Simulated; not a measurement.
Trial structure: Pb2Cl4, start arrangement: direct bond, ends eclipsed.

```xyz
6

Pb     0.0000     0.0000    -1.4600
Pb     0.0000     0.0000     1.4600
Cl     2.1477     0.0000    -2.7000
Cl    -2.1477     0.0000    -2.7000
Cl     2.1477     0.0000     2.7000
Cl    -2.1477     0.0000     2.7000
```
Charge 0, spin multiplicity 1.

### Question
Describe the outcome of relaxing it with PBE0-D3(BJ)/def2-TZVP with def2 ECPs, restricted.

### Answer
After 29 energy evaluations the energy has fallen by 31.1 kcal/mol and it ends as separated Cl2Pb + Cl2Pb (closest contact Pb1···Pb2 11.7 Å). Against the start: No longer counted as bonds: Pb1–Pb2 (2.92 → 11.75 Å). The end point (D2h): no bound minimum reached, the pieces drift apart.

Final geometry:
```xyz
6

Pb     0.0000     0.0000    -5.8730
Pb     0.0000     0.0000     5.8730
Cl     1.8673     0.0000    -7.4654
Cl    -1.8673     0.0000    -7.4654
Cl     1.8673     0.0000     7.4654
Cl    -1.8673     0.0000     7.4654
```

Another start of this set ends 34.1 kcal/mol lower at this level (three-dimensional, 6 bonds (2 Cl with 1 neighbour, 2 Cl with 2 neighbours, 2 Pb with 3 neighbours); Cs). Spin–orbit coupling is left out, which matters for heavy atoms. Distances between the pieces and their soft modes are only loosely converged. Bonds are judged by distance (1.2 times the sum of covalent radii, 1.32 for bridging hydrogen, 1.5 where pieces are held stiffly; atoms across a flat four-ring of two O, N, S or halogen bridges, and doubly bridged s-block atoms, are not joined).
